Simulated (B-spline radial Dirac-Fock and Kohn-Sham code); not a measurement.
These are calculated numbers from a radial B-spline solver; the model is multi-electron Dirac-Fock with separately optimised hole states, Breit and Lamb-shift corrections added in first order. Free atoms and ions in their tabulated ground configurations, energies from the vacuum level.

Q: Order these levels by binding energy, lowest first.
A. Hg⁺ 5d3/2
B. Cs⁺ 5p1/2
C. Db 5f5/2
D. Ce 5s
E. Pb 5d3/2
F. Sm²⁺ 4f

A: F (19.68 eV), B (23.94 eV), A (24.53 eV), E (27.71 eV), C (29.64 eV), D (48.94 eV).

Q: Order these levels by binding energy, lowest first.
A. Sr⁶⁺ 4p
B. At⁴⁺ 5d5/2
C. Ru⁺ 4s
D. Ga⁶⁺ 3d
E. Rf²⁺ 6s
F. Mn²⁺ 3p1/2

A: F (83.59 eV), B (87.86 eV), C (97.30 eV), A (102.7 eV), E (107.1 eV), D (142.1 eV).
